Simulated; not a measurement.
Reaction (substitution at a C–O bond): `C[O][Mg][SH]` + `CNP` → `CN(C)P` + `[OH][Mg][SH]`

Isolated molecules relaxed with PBE0-D4/def2-TZVP; ΔE leaves out vibrations. CCSD(T)/CBS is the MP2 limit (def2-TZVPP, def2-QZVPP) plus CCSD(T) − MP2 in def2-TZVPP, frozen cores. DFT in def2-TZVPP. For Mg outer-core shells are correlated without core-valence functions, which leaves a few kJ/mol of doubt a bond. Each species was taken in one conformer, which may not be the lowest.

```csv
level,ΔE (kJ/mol)
r2SCAN0-D4,-36.5
B2PLYP,-33.4
revPBE,-27.3
r2SCAN0,-35.1
RPA@PBE/def2-TZVPP,-34.9
MP2/def2-SVP,-36.9
CCSD/def2-SVP,-28.7
MP2/def2-TZVPP,-46.1
```

(1) What does CCSD(T)/CBS give? (Estimate.)

Largest T1 diagnostic among the species: 0.011.

## Answers

(1) The program gave: -39.9 kJ/mol. The listed levels differ from it by 3.4, 6.5, 12.6, 4.8, 5.0, 3.0, 11.2, -6.2 kJ/mol.

In def2-TZVPP, CCSD(T) changes the Hartree–Fock value by −18.8 kJ/mol (the triples alone add −2.7 kJ/mol) and MP2 changes it by −25.5 kJ/mol. The D4 term adds −7.5 kJ/mol with B3LYP and −4.0 kJ/mol with PBE0; it sums over pairs of atoms, weighted by their polarisabilities, and B3LYP, whose exchange is more repulsive, gets the larger term. Leaving LDA and LC-ωPBE aside and taking each functional with its dispersion term where it has one, the values, not all of them listed here, spread over 7.9 kJ/mol, from revPBE-D4 to BHLYP-D4. LDA lies −9.9 kJ/mol from PBE without D4.

B3LYP here is the variant with VWN-RPA as its local correlation; programs differ in this.

CCSD(T)/CBS has its own doubt, a few kJ/mol and more with outer-core shells, so smaller differences from it don't rank the levels.

Wall-clock times of runs on species here (5 to 12 atoms): revPBE-D4/def2-TZVPP single point (4 runs), 0.8 to 1.7 s each; CCSD(T)/def2-SVP single point (4 runs), 0.7 to 3.1 s each; MP2/def2-QZVPP single point (4 runs), 3.8 to 20 s each; PBE0-D4/def2-TZVP vibrational analysis (4 runs), 24 s to 1.8 min each. They ran on 2 to 4 threads of Arm Neoverse V2 or Intel Xeon Platinum 8488C (where recorded). Some hosts were shared, and the program was a development build.
